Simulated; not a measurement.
Species: No93+. Configuration: [He] 2s2 2p5. All-electron calculation, scalar-relativistic Kohn-Sham, exchange-only LDA, spin-polarised, spherical densities, point nucleus; open shells are filled with parallel spins first (spin-orbit coupling, left out, can overturn this in heavy ions). Program: a radial shooting solver on a logarithmic mesh with Libxc functionals.

Unscreened Slater integrals over Kohn-Sham orbitals (hartree). They are taken over the spin-up orbitals.

integral,value
"F0(2p,2p)",19.870
"F2(2p,2p)",9.3046
"F0(2p,2s)",19.257
"G1(2p,2s)",11.332
"F0(2p,1s)",27.341
"G1(2p,1s)",5.0308
"F0(2s,2s)",18.984
"F0(2s,1s)",27.426
"G0(2s,1s)",3.1207
"F0(1s,1s)",83.912

Derived for the open shells (J is the average intra-shell exchange parameter used in DFT+U). 2p: J = F2/5 = 1.861 hartree.

The calculation behind this needed 0.09 s of wall time on one thread (processor not recorded).
